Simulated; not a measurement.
`OC[O][GaH][F]` + `CC(C)N` → `CC(C)[NH][GaH][F]` + `OCO`  (ligand exchange at a Ga–O bond)

Isolated molecules relaxed with PBE0-D4/def2-TZVP; ΔE leaves out vibrations. CCSD(T)/CBS adds triple-zeta CCSD(T) − MP2 to the extrapolated MP2 energy (def2 sets, frozen cores). This one scheme is used for every species. Functionals use def2-TZVPP. For Ga outer-core shells are correlated without core-valence functions, which leaves a few kJ/mol of doubt a bond. Scalar relativity is left out up to krypton. One conformer a species, not always the lowest. Close contacts that the SMILES don't draw, and that count in the energies: Ga···O 2.12 Å in `OC[O][GaH][F]`.

`OC[O][GaH][F]`:

Z-matrix (Å, degrees):
```
C
O 1 1.357
Ga 1 2.470 2 47.4
O 1 1.479 2 105.7 3 8.0
H 1 1.095 2 112.8 3 123.3
H 1 1.099 2 113.9 3 -109.8
F 3 1.771 1 102.7 2 -111.1
H 3 1.542 1 135.4 2 86.4
H 4 0.965 1 110.0 2 -113.5
```

`CC(C)N`:

Cartesian coordinates in Å:
```
C -0.765 -0.731 0.900
C -0.160 0.323 -0.009
C 1.356 0.294 0.043
N -0.589 0.067 -1.379
H -1.858 -0.705 0.861
H -0.440 -1.727 0.588
H -0.464 -0.572 1.938
H -0.491 1.312 0.353
H 1.717 0.482 1.057
H 1.788 1.057 -0.611
H 1.725 -0.681 -0.286
H -1.599 0.107 -1.448
H -0.221 0.773 -2.005
```

`CC(C)[NH][GaH][F]`:

```xyz
15

C    -1.765    0.330   -0.239
C    -0.438   -0.392   -0.424
C     0.505    0.416   -1.292
N     0.174   -0.690    0.856
Ga    1.779   -0.234    1.539
F     1.917   -0.850    3.186
H    -2.261    0.495   -1.199
H    -1.605    1.299    0.242
H    -2.442   -0.252    0.392
H    -0.643   -1.338   -0.949
H     0.732    1.380   -0.824
H     1.446   -0.113   -1.461
H     0.055    0.616   -2.266
H    -0.433   -1.207    1.476
H     2.980    0.542    0.963
```

`OCO`:

Z-matrix (Å, degrees):
```
C
O 1 1.397
O 1 1.396 2 112.9
H 1 1.095 2 105.2 3 -122.5
H 1 1.095 2 112.0 3 118.6
H 2 0.962 1 107.9 3 -61.7
H 3 0.962 1 107.9 2 -61.7
```

```csv
level,ΔE (kcal/mol),difference from CCSD(T)/CBS
PBE-D4,7.0,-1.3
r2SCAN-D4,9.7,1.4
PBE0-D4,7.9,-0.4
ωB97M-V,9.4,1.1
B2PLYP,8.8,0.5
PBE,7.4,-0.9
r2SCAN,9.9,1.6
PBE0,8.3,0.0
HF/def2-TZVPP,10.7,2.4
MP2/def2-TZVPP,9.1,0.8
SCS-MP2/def2-TZVPP,9.6,1.3
CCSD/def2-TZVPP,9.5,1.2
CCSD(T)/def2-TZVPP,9.6,1.3
HF/def2-QZVPP,10.5,2.2
SCS-MP2/def2-QZVPP,8.8,0.5
MP2/CBS(def2),7.9,-0.4
CCSD(T)/CBS,8.3,0
```

Largest T1 diagnostic among the species: 0.014.

In def2-TZVPP, CCSD(T) changes the Hartree–Fock value by −1.2 kcal/mol (the triples alone add +0.1 kcal/mol) and MP2 changes it by −1.6 kcal/mol. From PBE to PBE0 (25 % exact exchange), in def2-TZVPP and without D4, ΔE moves by +0.9 kcal/mol.

CCSD(T)/CBS has its own doubt, a few kJ/mol and more with outer-core shells, so smaller differences from it don't rank the levels.

Wall times of runs on species here (7 to 15 atoms): PBE-D4/def2-TZVPP single point (4 runs), 1.1 to 8.5 s each on 2 to 4 threads, plus one NVIDIA H100 GPU for one of the runs; CCSD(T)/def2-QZVPP single point, 3.1 s on one NVIDIA H100 GPU, with 2 threads; B97M-V/def2-TZVPP single point (2 runs), 7 to 7.5 s each on 4 threads; wB97M-V/def2-TZVPP single point (4 runs), 3.4 to 9.5 s each on 2 to 4 threads, plus one NVIDIA H100 GPU for one of the runs; PBE0-D4/def2-TZVP relaxation (4 runs), 6 to 56 s each on 2 to 4 threads, plus one NVIDIA H100 GPU for one of the runs; PBE0-D4/def2-TZVP vibrational analysis (2 runs), 1.7 to 2.2 min each on 4 threads. They ran on various AMD EPYC, Arm Neoverse and Intel Xeon processors. The hosts and some GPUs were shared with other jobs. The program was a development build.
